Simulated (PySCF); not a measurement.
Match the calculated data to a structure.

All candidates are C8H8O.

* 1H NMR: chemical shifts (computed TMS as zero) by class: 7.61 (1 H), 2.70 (1 H), 2.45 (2 H), 2.40 (2 H), 1.94 (2 H) ppm [GIAO PBE0/pcSseg-1]
* Rotational structure: rotational constants A, B, C: 2.885, 1.414, 0.983 GHz [GFN2-xTB]
* NMR, other nuclei: isotropic shieldings of nuclei other than C and H, by class: -335 (1 O) ppm [GIAO PBE0/pcSseg-1]
* 13C NMR: chemical shifts (computed TMS as zero) by class: 198.3 (1 C), 164.2 (1 C), 129.2 (1 C), 91.3 (1 C), 83.6 (1 C), 42.6 (1 C), 31.2 (1 C), 27.4 (1 C) ppm [GIAO PBE0/pcSseg-1]
* Dipole: 4.01 D [PBE0/pcSseg-1]

Gas-phase values; electronic properties from PySCF, density fitting. Levels stand in brackets. One conformer (not necessarily the lowest) at the GFN2-xTB geometry, without solvent, vibrations or thermal averaging. NMR values are class means; diastereotopic atoms form classes of their own.

**Question.** Which candidate is it?
A. `C=C1C=CC=C1C(C)=O`
B. `C#CC1=CCCCC1=O`
C. `C=C/C(C=O)=C\C#CC`
D. `C#C/C=C(/C#C)OCC`

**Answer.** B. It is `C#CC1=CCCCC1=O`. Numbering: `[CH:1]#[C:2][C:3]1=[CH:4][CH2:5][CH2:6][CH2:7][C:8]1=[O:9]`. Its formula, C8H8O, gives 5 degrees of unsaturation: 1 ring and 4 π bonds in the structure found. 8 carbons fall into 8 classes; from least to most shielded: ketone carbonyl carbon [C8] (198.3 ppm), alkene CH carbon [C4] (164.2 ppm), fully substituted alkene carbon [C3] (129.2 ppm), terminal alkyne carbon [C1] (91.3 ppm), alkyne carbon [C2] (83.6 ppm), sp3 carbon next to a carbonyl [C7] (42.6 ppm), allylic carbon [C5] (31.2 ppm), ring CH2 carbon [C6] (27.4 ppm). Hydrogen classes from least to most shielded: 1 H on an alkene CH carbon, C4 (7.61 ppm), 1 H on a terminal alkyne carbon, C1 (2.70 ppm), 2 H on an allylic carbon, C5 (2.45 ppm), 2 H on an sp3 carbon next to a carbonyl, C7 (2.40 ppm), 2 H on a ring CH2 carbon, C6 (1.94 ppm). The other shieldings belong to: -335 ppm, ketone oxygen [O9]. The optimised geometry has point group C1 and is an asymmetric top.

The others, at the same levels:
- `C#C/C=C(/C#C)OCC` fails: its computed 13C shifts are 154.0 (1 C), 94.0 (1 C), 91.7 (1 C), 86.5 (1 C), 85.8 (1 C), 85.2 (1 C), 66.6 (1 C), 19.0 (1 C) ppm, 1H shifts are 5.42 (1 H), 4.91 (2 H), 2.86 (1 H), 2.50 (1 H), 1.47 (3 H) ppm and rotational constant A is 2.427 GHz (against 2.885 GHz).
- `C=C1C=CC=C1C(C)=O` fails: its computed 13C shifts are 197.6 (1 C), 155.3 (1 C), 149.7 (1 C), 148.8 (1 C), 139.5 (1 C), 136.6 (1 C), 134.7 (1 C), 29.8 (1 C) ppm and 1H shifts are 8.15 (1 H), 7.32 (1 H), 6.80 (1 H), 6.65 (1 H), 6.61 (1 H), 2.48 (3 H) ppm.
- `C=C/C(C=O)=C\C#CC` fails: its computed 13C shifts are 192.2 (1 C), 144.9 (1 C), 141.0 (1 C), 130.4 (1 C), 123.3 (1 C), 120.7 (1 C), 85.6 (1 C), 7.1 (1 C) ppm, 1H shifts are 10.35 (1 H), 7.44 (1 H), 6.88 (1 H), 6.18 (1 H), 5.70 (1 H), 2.46 (3 H) ppm and rotational constant A is 2.713 GHz (against 2.885 GHz).

Each candidate is one conformer, not necessarily the lowest. The conformers computed, where there is a choice (atom-mapped SMILES and torsion angles):
- `[CH:1]#[C:2]/[CH:3]=[C:4](/[C:5]#[CH:6])[O:7][CH2:8][CH3:9]`: C3–C4–O7–C8 6°, C4–O7–C8–C9 79°
- `[CH2:1]=[C:2]1[CH:3]=[CH:4][CH:5]=[C:6]1[C:7]([CH3:8])=[O:9]`: C5–C6–C7–C8 0°
- `[CH2:1]=[CH:2]/[C:3]([CH:4]=[O:5])=[CH:6]\[C:7]#[C:8][CH3:9]`: C1–C2–C3–C4 -14°, C2–C3–C4–O5 176°

The conformers of `C#CC1=CCCCC1=O` aren't listed.

Run times: 5 timed runs behind this (inputs of 17 atoms) took 29 s to 2.4 min of wall time each (median 52 s), on one thread of Arm Neoverse V2 or Intel Xeon at 2.5 GHz (where recorded). Some hosts were shared with other jobs.
